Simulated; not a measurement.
Question: These are the eigenvalues of the occupied orbitals of an atom or ion with whole-number occupations (hartree). All-electron calculation, scalar-relativistic Kohn-Sham, PBEsol, spin-polarised, spherical densities, finite nucleus; Fermi nuclear charge, rms radius of each element as measured or else 0.836 A^(1/3) + 0.57 fm. Program: a radial shooting solver on a logarithmic mesh with Libxc functionals.

| orbital | eigenvalue |
|---|---|
| 1s up | -3728.986 |
| 1s down | -3728.836 |
| 2s up | -766.6569 |
| 2s down | -766.5710 |
| 2p up | -666.9241 |
| 2p down | -666.7983 |
| 3s up | -264.1146 |
| 3s down | -263.9829 |
| 3p up | -235.6627 |
| 3p down | -235.5132 |
| 3d up | -209.4099 |
| 3d down | -209.2723 |
| 4s up | -127.9182 |
| 4s down | -127.2344 |
| 4p up | -117.2143 |

Which element is it, and in what charge state? The configuration may be excited. Open shells, if any, are filled with parallel spins first.

Answer: Z = 86, radon, charge +53: Rn53+ in [Ar] 3d10 4s2 4p3. The list shows which subshells hold electrons but not how many an open one holds; the 1s level, -3729 hartree, gives Z - s = 86.4 by -(Z - s)^2/2, which with screening and relativity narrows Z to a few neighbours, and the depths of the outer levels then fix element, charge and occupations together.

The calculation behind this took 0.17 s of wall time on one thread (processor not recorded).
